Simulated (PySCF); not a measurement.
Level of theory: ωB97X-D3(BJ)/def2-TZVP // PBE0-D3(BJ)/def2-SVP (PySCF 2.14.0). All species are isolated molecules in the gas phase. One relaxed conformer stands for a flexible species; it need not be the lowest. Delta-SCF ions had no search for a lower state. Excitations are Tamm–Dancoff values on a coarser integration grid. The basis has no diffuse functions, so Rydberg states are missing or too high.

Reference species (SMILES): `Oc1ccc(C(F)(F)F)cc1` (H–O–C–C torsion 0°) (neutral, multiplicity 1).

```
Item                                          Result
-------------------------------------------  -------
S1 excitation (TDA)                          5.37 eV
vertical ionisation energy (Delta-SCF)       9.01 eV
brightest of the four lowest singlets (TDA)  7.48 eV
T1 excitation (TDA)                          4.10 eV
```

Changed species: `Oc1cccc(C(F)(F)F)c1` (H–O–C–C torsion 180°).

### Question
Predict the effect on the S1 excitation (TDA), vertical ionisation energy (Delta-SCF), brightest of the four lowest singlets (TDA) and T1 excitation (TDA).

### Answer
the S1 excitation (TDA) decreases by 0.10 eV, to 5.27 eV; the vertical ionisation energy (Delta-SCF) falls by 0.05 eV, to 8.96 eV; the brightest of the four lowest singlets (TDA) increases by 0.03 eV, to 7.51 eV; the T1 excitation (TDA) drops by 0.04 eV, to 4.06 eV.
